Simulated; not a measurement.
Values are calculated unless marked as measured or tabulated.
Task: Rn36+, 50 electrons, occupied as [Kr] 4d10 4f4. Code: a radial shooting solver on a logarithmic mesh with Libxc functionals. Model: scalar-relativistic Kohn-Sham, BP86, spin-polarised, spherical densities, point nucleus; open shells are filled with parallel spins first (spin-orbit coupling, left out, can overturn this in heavy ions). Some entries of the table are withheld. Estimate them.

orbital,occ.,eigenvalue (Ry),r(max) (bohr),<1/r> (bohr^-1)
1s down,1,-7354.017,0.009114,109.5
1s up,1,-7354.016,0.009114,109.5
2s up,1,-1422.785,0.05338,25.75
2s down,1,-1422.769,0.05338,25.75
2p up,3,-1221.493,0.04490,22.18
2p down,3,-1221.480,0.04490,22.18
3s up,1,-425.4784,0.1505,9.562
3s down,1,-425.0481,0.1504,9.571
3p up,3,-368.4679,0.1516,8.545
3p down,3,-368.0227,0.1516,8.553
3d up,5,-314.3480,0.1237,7.980
3d down,5,-314.0068,0.1236,7.988
4s up,1,-170.6653,0.3292,4.362
4s down,1,-170.0645,0.3293,4.354
4p up,3,-150.8056,0.3457,3.951
4p down,3,-150.2445,0.3459,3.943
4d up,5,-129.7982,0.3440,3.650
4d down,5,-129.2386,0.3443,3.641
4f up,4,(1),0.2907,3.388
4f down,0,(2),0.2912,3.382

Result: 
(1) 4f up eigenvalue (Ry): -108.4568
(2) 4f down eigenvalue (Ry): -107.8002

Time and hardware: the run behind this took 0.25 s of wall time on one thread (processor not recorded).
